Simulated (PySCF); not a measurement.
Species: BrH5P2Si.
Structure used (GFN2-xTB), in Å, numbered top down from 1:
```xyz
9
BrH5P2Si angstrom
P      2.0625    0.4382    0.3268
Si    -0.1101    0.7019   -0.1824
P     -1.2174   -1.1798   -0.7579
Br    -1.0275    1.7584    1.5689
H      2.3217   -0.3120   -0.8065
H      1.8716   -0.6911    1.1068
H     -0.2495    1.6838   -1.2575
H     -2.4755   -0.6484   -0.5312
H     -1.1624   -1.7448    0.5078
```

The closed-shell SCF was solved with PySCF and density fitting under several settings on one GFN2-xTB geometry (grid level 2 and gas phase unless stated).

```csv
settings,basis functions,SCF cycles,E (Eh),HOMO (eV),LUMO (eV),dipole (D)
PBE0/pcSseg-1,138,11,-3548.4157,-7.59,-0.69,1.54
PBE0/def2-SVPD,153,10,-3548.1273,-7.53,-0.80,1.49
BLYP/3-21G,71,11,-3531.9197,-6.09,-1.16,1.51
"wB97X-D/ANO-RCC-VDZP, fitting basis def2-qzvpp-jkfit",106,10,-3527.1491,-9.31,0.96,1.57
```

Q: Estimate the rows for these settings: (1) mPW1PW91/pcSseg-1; (2) OPBE/pcseg-1, grid level 3; (3) LDA/Sadlej pVTZ, energy threshold 1e-11 Eh, start guess atom.

A: 
```csv
settings,basis functions,SCF cycles,E (Eh),HOMO (eV),LUMO (eV),dipole (D)
mPW1PW91/pcSseg-1,138,11,-3549.3328,-7.62,-0.70,1.56
"OPBE/pcseg-1, grid level 3",106,11,-3549.7138,-6.54,-1.48,1.50
"LDA/Sadlej pVTZ, energy threshold 1e-11 Eh, start guess atom",205,13,-3542.1488,-6.57,-1.85,1.43
```

Q: Over all rows, what range does the HOMO–LUMO gap span?

A: From 4.72 eV (LDA/Sadlej pVTZ, energy threshold 1e-11 Eh, start guess atom) to 10.27 eV (wB97X-D/ANO-RCC-VDZP, fitting basis def2-qzvpp-jkfit). The functional of the narrowest has no exact exchange, that of the widest range-separated exact exchange.

Q: Compare two rows with the functional PBE0: PBE0/pcSseg-1 and PBE0/def2-SVPD. Which energy is lower, and by how much?

A: PBE0/pcSseg-1 (138 functions) lies 0.2884 Eh or 181 kcal/mol below PBE0/def2-SVPD (153 functions). The smaller set gives the lower energy; the two sets aren't nested, so the variational bound doesn't order them by size.

wB97X-D ran without the empirical dispersion term, which would shift the total energy alone. Cycle counts include a coarse-grid stage where the run had one. ANO-RCC sets were contracted for a scalar-relativistic Hamiltonian, but ran non-relativistically here.

One conformer stands for the species.

Wall time of the runs with 9 atoms in the input: TDDFT BLYP/3-21G, 7.4 s; mPW1PW91/pcSseg-1 NMR shielding, 9.4 s; OPBE/pcseg-1 NMR shielding, 14 s; LDA/Sadlej pVTZ indirect spin-spin coupling, 25 s; wB97X-D/ANO-RCC-VDZP indirect spin-spin coupling, 29 s; TDDFT PBE0/def2-SVPD, 38 s; PBE0/pcSseg-1 NMR shielding, 39 s. They ran on one thread of Arm Neoverse V1 or Arm Neoverse V2 (where recorded). The times give a sense of scale, and aren't a controlled comparison. Some hosts were shared with other jobs.
